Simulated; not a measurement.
The numbers below are computed, except where a source is named.
These are the eigenvalues of the occupied orbitals of an atom or ion with whole-number occupations (eV). Level of theory: Dirac Kohn-Sham, exchange-only B88, spin-unpolarised, spherical densities, finite nucleus; Fermi nuclear charge, rms radius of each element as measured or else 0.836 A^(1/3) + 0.57 fm (a radial shooting solver on a logarithmic mesh with Libxc functionals).

| orbital | eigenvalue |
|---|---|
| 1s1/2 | -108573.3 |
| 2s1/2 | -21499.71 |
| 2p1/2 | -20790.76 |
| 2p3/2 | -17541.11 |
| 3s1/2 | -6699.433 |
| 3p1/2 | -6378.033 |
| 3p3/2 | -5625.976 |
| 3d3/2 | -5109.912 |
| 3d5/2 | -4954.610 |
| 4s1/2 | -2838.364 |
| 4p1/2 | -2694.892 |
| 4p3/2 | -2467.587 |
| 4d3/2 | -2239.904 |
| 4d5/2 | -2194.111 |
| 4f5/2 | -1917.602 |

Which element is it, and in what charge state? The configuration may be excited. Open shells, if any, fill j = l - 1/2 first.

Answer. Z = 89, actinium, charge +42: Ac42+ in [Kr] 4d10 4f1. The list shows which subshells hold electrons but not how many an open one holds; the 1s level, -3990 hartree, gives Z - s = 89.3 by -(Z - s)^2/2, which with screening and relativity narrows Z to a few neighbours, and the depths of the outer levels then fix element, charge and occupations together.

The run behind this needed 0.11 s (wall time) on one thread (processor not recorded).
